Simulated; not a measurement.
Values are calculated unless marked as measured or tabulated.
O I, configuration [He] 2s2 2p3.75 3s0.25 (fractional occupations, a model configuration). Level of theory: Dirac Kohn-Sham, BLYP, spin-unpolarised, spherical densities, finite nucleus; open shells fill j = l - 1/2 first; Fermi nuclear charge, rms radius 2.6991 fm (a radial shooting solver on a logarithmic mesh with Libxc functionals).

Normalised radial functions P(r) = r R(r) (large component), r in bohr:

| r | 1s1/2 |
|---|---|
| 0.00926 | 0.3731 |
| 0.01196 | 0.4715 |
| 0.01558 | 0.5961 |
| 0.02012 | 0.7422 |
| 0.0262 | 0.9201 |
| 0.03384 | 1.1178 |
| 0.04407 | 1.3411 |
| 0.05692 | 1.5637 |
| 0.07412 | 1.7770 |
| 0.09575 | 1.9365 |
| 0.1247 | 2.0126 |
| 0.161 | 1.9635 |
| 0.2097 | 1.7642 |
| 0.2709 | 1.4377 |
| 0.3527 | 1.0197 |
| 0.4556 | 0.6208 |
| 0.5933 | 0.3007 |
| 0.7664 | 0.1144 |
| 0.998 | 0.0298 |
| 1.289 | 0.0053 |
| 1.679 | 0.0005 |
| 2.168 | 0.0000 |
| 2.823 | 0.0000 |
| 3.647 | 0.0000 |
| 4.749 | 0.0000 |
| 6.135 | 0.0000 |
| 7.988 | 0.0000 |
| 10.32 | 0.0000 |
| 13.44 | 0.0000 |
| 17.36 | 0.0000 |
| 22.6 | 0.0000 |

1s1/2: eigenvalue -518.37 eV, 0 radial nodes, <r> = 0.200 bohr, 90 % of the charge inside 0.358 bohr.

Cost: the calculation behind this took 0.09 s on one thread of Arm Neoverse N1. The host was shared with other jobs.
